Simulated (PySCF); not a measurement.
Ga(H)(OH)(OMe) (CH5GaO2), SMILES [OH][GaH][O]C.

Coordinates come from a PBE-D3(BJ)/def2-SVP optimisation. The values are those of a single conformer.

Two levels are set side by side: PBE/def2-TZVP (PySCF) and r2SCAN/def2-TZVP (PySCF). Same geometry, gas phase. Differences are taken from unrounded values.

```tsv
quantity	r2SCAN	PBE	PBE minus r2SCAN
orbital gap (eV)	5.45	4.86	-0.59
highest occupied level (eV)	-6.53	-6.23	0.30
lowest empty level (eV)	-1.08	-1.38	-0.30
dipole moment (D)	1.70	1.63	-0.08
mean polarisability (bohr³)	48.4	50.2	1.8
```

Rough cost on one machine, each run with all the roots and properties that it gave: r2SCAN against PBE about 3 times.
